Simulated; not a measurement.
One change: `CB(Cl)[SeH]` becomes `CB(Cl)O[SiH3]`.

PBE0-D4/def2-TZVP geometries, multiplicity 1. Each molecule was computed in one conformer, which needn't be the lowest.

Scalar relativity is left out up to krypton.

```json
{"property": "ideal-gas entropy at 298 K and 1 bar (rigid rotor, harmonic PBE0-D4/def2-TZVP) / J/(mol·K)", "`CB(Cl)[SeH]`": "335"}
{"property": "HOMO–LUMO gap (PBE0/def2-TZVPP) / eV", "`CB(Cl)[SeH]`": "6.58"}
{"property": "size of the dipole moment (ωB97M-V/def2-TZVPP) / D", "`CB(Cl)[SeH]`": "1.78"}
{"property": "HOMO–LUMO gap (ωB97M-V/def2-TZVPP) / eV", "`CB(Cl)[SeH]`": "10.72"}
{"property": "HOMO energy (ωB97M-V/def2-TZVPP) / eV", "`CB(Cl)[SeH]`": "-9.70"}
{"property": "HOMO energy (PBE/def2-TZVPP) / eV", "`CB(Cl)[SeH]`": "-6.47"}
```

**Question.** Give the same properties after the change, and the shifts. (Best estimate.)

**Answer.** Computed: 
```csv
property,`CB(Cl)O[SiH3]`,shift
"ideal-gas entropy at 298 K and 1 bar (rigid rotor, harmonic PBE0-D4/def2-TZVP) / J/(mol·K)",365,30
HOMO–LUMO gap (PBE0/def2-TZVPP) / eV,8.71,2.13
size of the dipole moment (ωB97M-V/def2-TZVPP) / D,0.86,-0.92
HOMO–LUMO gap (ωB97M-V/def2-TZVPP) / eV,12.78,2.06
HOMO energy (ωB97M-V/def2-TZVPP) / eV,-11.15,-1.45
HOMO energy (PBE/def2-TZVPP) / eV,-7.45,-0.98
```

With PBE0 the HOMO falls by 1.29 eV and the LUMO rises by 0.85 eV, so the gap widens by about 2.14 eV. PBE moves the HOMO by -0.98 eV and ωB97M-V by -1.45 eV. The zero-point energy changes by 57.3 kJ/mol with +9 modes. Dipoles are sizes alone; their direction can turn.

Spin–orbit coupling is left out; it splits and shifts lone-pair levels of the heavy atoms by tenths of an eV.

Positive LUMOs are unbound, so they and the gaps depend on the basis.

Wall-clock times of runs on species here (8 to 11 atoms): PBE0-D4/def2-TZVPP single point (2 runs), 2.5 to 3.8 s each; B97M-V/def2-TZVPP single point (2 runs), 7.5 to 11 s each; wB97M-V/def2-TZVPP single point (2 runs), 9.5 to 14 s each; PBE0-D4/def2-TZVP relaxation (2 runs), 18 to 55 s each; PBE0-D4/def2-TZVP vibrational analysis (2 runs), 99 s to 2.5 min each. They ran on 4 threads of Arm Neoverse V1 (where recorded). Some hosts were shared with other jobs. The program was a development build.
